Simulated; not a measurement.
Cm4+, configuration [Rn] 5f5 6f1 (not the ground configuration). Calculated with a radial shooting solver on a logarithmic mesh with Libxc functionals: Dirac Kohn-Sham, exchange-only PBE, spin-unpolarised, spherical densities, finite nucleus; open shells are shared between the two j in proportion to 2j + 1; Fermi nuclear charge, rms radius 5.8153 fm.

Radial electron density D(r) = 4 pi r^2 rho(r):

```
   r/bohr * D(r) (the largest magnitude, 188, reaches the edge; | marks zero)
 0.001596 |              *
 0.002198 |                    *
 0.003027 |                           *
 0.004168 |                                   *
  0.00574 |                                         *
 0.007904 |                                            *
   0.0108 |                                          *
  0.01487 |                                       *
  0.02048 |                                       *
   0.0282 |                                               *
  0.03884 |                                                      *
  0.05349 |                                                 *
  0.07366 |                                            *
   0.1006 |                                                    *
   0.1386 |                                              *
   0.1908 |                                 *
   0.2628 |                                       *
   0.3619 |                            *
   0.4984 |              *
   0.6809 |           *
   0.9377 |      *
    1.291 |   *
    1.778 | *
    2.449 *
    3.373 *
    4.607 *
    6.345 *
    8.738 *
```

D(r) has 4 maxima, at r = 0.00816, 0.0395, 0.111, 0.271 bohr, and minima at 0.0170, 0.0696, 0.195 bohr, inside which lie 2.10, 10.85, 30.22 electrons.

Run time: the calculation behind this took 0.31 s (wall time) on one thread of Arm Neoverse N1. The host was shared with other jobs.
